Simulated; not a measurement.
Coupled-cluster diagnostics for B₆N (the lowest doublet isomer of a short search).

Geometry of the doublet (B3LYP-D4/def2-SVP):

```xyz
7

N     1.2616    0.2417    1.6602
B    -1.4765   -0.9982   -1.2064
B    -0.6914   -1.1041    0.0908
B     0.2690    1.1607   -0.7884
B    -0.7962    0.3310   -1.5457
B     0.3624   -0.6417    1.2092
B     1.0711    1.0106    0.5801
```

Correlated methods freeze 7 core orbitals. Another isomer (doublet) lies 0.19 eV lower at PBE0-D4/def2-TZVP; other spin states weren't run for this one.

(1) Estimate the CCSD(T) correlation energy, the shares of MP2 and (T), T1 and the reference's ⟨S²⟩ for: charge 1, singlet, vertical in def2-TZVPP; and the rough time on 4 threads of Arm Neoverse V1 on a shared host.

Answers

(1) 
```tsv
state	basis	correlation (eV)	MP2 share (%)	(T) share (%)	T1	⟨S²⟩ (pure)	wall time	remarks
charge 1, singlet, vertical	def2-TZVPP	-21.235	91.3	7.7	0.031	0.00 (0.00)	54 s	large T1, restricted SCF unstable
```
Customary marks for T1 are 0.02 (closed shells), 0.045 (open shells) and about 0.05 (3d metals). T1 exceeds 0.02 in 1 of 1 rows and 0.045 in 0; the higher it lies, the less the single-reference result can be trusted.
